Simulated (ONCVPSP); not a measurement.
**uranium (U): one change to an ONCV potential, before and after**

ONCVPSP 4.0.1 input, shortened (lines: element, Z, core and valence counts, functional; n l f; lmax; l rc ep ncon nbas qcut; lloc lpopt rc5 dvloc0; l nproj debl; icmod fcfact rcfact), LDA (Perdew-Zunger), scalar-relativistic:

```
  U 92.00   13    5        3      upf
    1    0    2.00
    2    0    2.00
    2    1    6.00
    3    0    2.00
    3    1    6.00
    3    2   10.00
    4    0    2.00
    4    1    6.00
    4    2   10.00
    4    3   14.00
    5    0    2.00
    5    1    6.00
    5    2   10.00
    5    3    3.00
    6    0    2.00
    6    1    6.00
    6    2    1.00
    7    0    2.00
    3
    0    2.80    0.00    4    8    3.80
    1    2.95    0.00    4    7    3.80
    2    4.00    0.00    5   10    3.10
    3    1.95    0.00    5    9    9.60
    4    3    1.90    2.00
    0    3    0.70
    1    2    2.50
    2    2    2.80
    3    2    3.30
    1    0.20    0.00
```

Change: d: qcut 4.2.

Cutoffs: the cutoffs (Ha) at which the residual kinetic energy of the hardest occupied pseudo-wave falls to 1 and 0.1 mHa per electron; they do not see the model core or the augmentation charge, which bear on the density cutoff. Errors are all-electron minus pseudo energies relative to the spin-unpolarised reference configuration.

Question: How do hardness, ghosts and transferability respond?

Answer: The potential gets neither clearly harder nor softer (35 Ha and 39 Ha → 35 Ha and 39 Ha); the f channel sets the loose cutoff, while the largest relative change is in d, which becomes harder; the lowest positive-energy flag moves from d at 35.2 eV to none; of the 3 tests that both files solve, the error grows in 3 and shrinks in 0 by more than 15 % and 0.3 meV (median size 12.5 → 17.3 meV); the range in which the d phases agree widens (upper end 0.2 → 4.5); neither file shows a bound ghost.

```csv
quantity,base,changed
"cutoff, loose",35 Ha,35 Ha
"cutoff, tight",39 Ha,39 Ha
loose cutoff by channel,"s 4.5 Ha, p 4.8 Ha, d 3.8 Ha, f 35 Ha","s 4.5 Ha, p 4.8 Ha, d 4.7 Ha, f 35 Ha"
bound ghosts,none,none
GHOST(+) flags under 300 eV,d at 35.2 eV,none
tests with a reliable result,3 of 4,3 of 4
"error for 5f3 6s2 6p6 6d1 7s1, meV [ΔE 6.93 eV]",-3.7,-5.0
"error for 5f3 6s2 6p6 6d1 7s0, meV [ΔE 19.28 eV]",-12,-17
"error for 5f3 6s2 6p6 6d2 7s0, meV [ΔE 8.51 eV]",-18,-26
s: phases at 2.84 bohr within 0.05 rad from the reference energy up to (Ha; the scan ends near 5),2.6,2.6
p: phases at 3.00 bohr within 0.05 rad from the reference energy up to (Ha; the scan ends near 5),3.3,3.3
d: phases at 4.07 bohr within 0.05 rad from the reference energy up to (Ha; the scan ends near 5),0.2,4.5
f: phases at 1.98 bohr within 0.05 rad from the reference energy up to (Ha; the scan ends near 5),to the end of the scan,to the end of the scan
"rms error of d²Exc/dni dnj with the model core, mHa",1.44,1.43
```

The phases are scanned on a grid, which can step over a narrow ghost, so a range of agreement may be shorter than given.

Cost: of two timed runs behind this, the shorter took 7.3 s of wall time and the longer 7.4 s, on one thread (processor not recorded).
